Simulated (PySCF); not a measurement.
C₂H₆F₂Si, SMILES C[Si](C)(F)F.

Geometry optimised at B3LYP-D3(BJ)/def2-SVP.

Two levels are set side by side: TDA-PBE/def2-SVPD (PySCF) and TDA-M06-2X/def2-SVPD (PySCF). Vertical, same geometry. The lowest singlet is HOMO→LUMO 100 % with PBE and HOMO→LUMO 96 % with the other functional; states are paired by order. Differences are taken from unrounded values.

| quantity | TDA-M06-2X |
|---|---|
| lowest singlet excitation (eV) | 8.44 |
| lowest triplet excitation (TDA) (eV) | 8.26 |
| first bright state (f over 0.05) (eV) | 8.44 |
| its oscillator strength | 0.11 |

Q: What does TDA-PBE give, and how far is it from TDA-M06-2X? (An estimate is asked for; the answer gives what the named calculation found.)

A: 
```csv
quantity,TDA-PBE,TDA-PBE minus TDA-M06-2X
lowest singlet excitation (eV),7.43,-1.01
lowest triplet excitation (TDA) (eV),7.24,-1.02
first bright state (f over 0.05) (eV),7.43,-1.01
its oscillator strength,0.08,-0.03
```

A lower first singlet is the usual sign of a functional without exact exchange. Differences between two approximate levels are no errors against the true value.

Rough cost on one machine, each run with all the roots and properties that it gave: TDA-M06-2X against TDA-PBE about 9 times.
